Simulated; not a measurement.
Cost and result up the ladder for cis-Cu(MeOH)2(tfac)2 (C12H16CuF6O6) (41 atoms). The state is a doublet with charge 0. Geometry: r2SCAN-D4/def2-SVP.

Cartesian coordinates in Å:
```
C 0.092 -1.540 3.633
C 1.656 1.698 2.379
C -2.095 0.003 -1.093
C -2.759 -0.328 -2.401
C -2.485 1.184 -0.400
C -1.927 1.559 0.816
C -2.440 2.820 1.520
C 1.644 -2.008 -1.130
C 1.974 -3.436 -1.473
C 1.677 -1.026 -2.140
C 1.432 0.337 -1.896
C 1.268 1.266 -3.111
Cu 0.100 -0.376 0.716
F -2.928 2.511 2.729
F -3.405 3.450 0.836
F -1.430 3.686 1.697
F -0.042 1.571 -3.253
F 1.677 0.720 -4.268
F 1.932 2.412 -2.940
O -0.181 -1.910 2.290
O 1.785 0.412 1.773
O -1.199 -0.795 -0.702
O -1.006 0.991 1.481
O 1.329 -1.795 0.087
O 1.270 0.910 -0.792
H 0.543 -2.459 1.946
H -0.017 -2.400 4.317
H -0.649 -0.777 3.912
H 1.102 -1.109 3.742
H 2.177 0.545 0.886
H 2.650 2.081 2.665
H 1.042 1.580 3.281
H 1.154 2.413 1.709
H -2.850 -1.418 -2.505
H -2.097 0.030 -3.208
H -3.738 0.155 -2.513
H -3.269 1.808 -0.826
H 1.068 -4.051 -1.343
H 2.724 -3.817 -0.762
H 2.347 -3.553 -2.499
H 1.875 -1.344 -3.164
```

The program on 2 threads of AMD EPYC 7R13 on a shared host and a share (18 GiB) of an NVIDIA H100 80GB HBM3. Times are rough, and most runs start from the orbitals of an earlier one. PBE0-D4/def2-TZVP serves as the yardstick here, not as an exact answer. Differences are given only for rows in sets of like size (and for xTB, whose basis is part of the method), since another set adds its own error. Binding counts from free atoms at the same level (C triplet, Cu doublet, F doublet, O triplet, H doublet; other spins of the atoms weren't run), without zero-point energy or a counterpoise term.

Correlated methods freeze 33 core orbitals. The rows differ in basis, and correlated rows in double-zeta sets carry the largest basis error. Single mean-field runs in def2-SVP, def2-TZVP are fitted with def2-universal-jkfit. No other spin state of charge 0 was run. Another isomer (doublet) lies 0.16 eV lower at PBE0-D4/def2-TZVP; other spin states weren't run for this one.

Run but left out: HF/STO-3G (⟨S²⟩ 2.04, where a pure state has 0.75).

Correlated methods converge slowly with the basis, most of all in double-zeta sets.

| level | functions | wall time | binding energy per atom (eV) | difference from PBE0-D4/def2-TZVP (eV) |
| --- | --- | --- | --- | --- |
| PBE-D4/def2-SVP | 447 | 7.5 s | 4.67 | – |
| PBE0-D4/def2-SVP | 447 | 9.5 s | 4.51 | – |
| MP2/def2-SVP | 447 | 11 s | 4.31 | – |
| revPBE-D4/def2-TZVP | 885 | 12 s | 4.41 | 0.00 |
| PBE-D4/def2-TZVP (with forces) | 885 | 17 s | 4.56 | 0.15 |
| r2SCAN-D4/def2-TZVP | 885 | 17 s | 4.43 | 0.02 |
| PBE0-D4/def2-TZVP | 885 | 25 s | 4.41 | 0.00 |
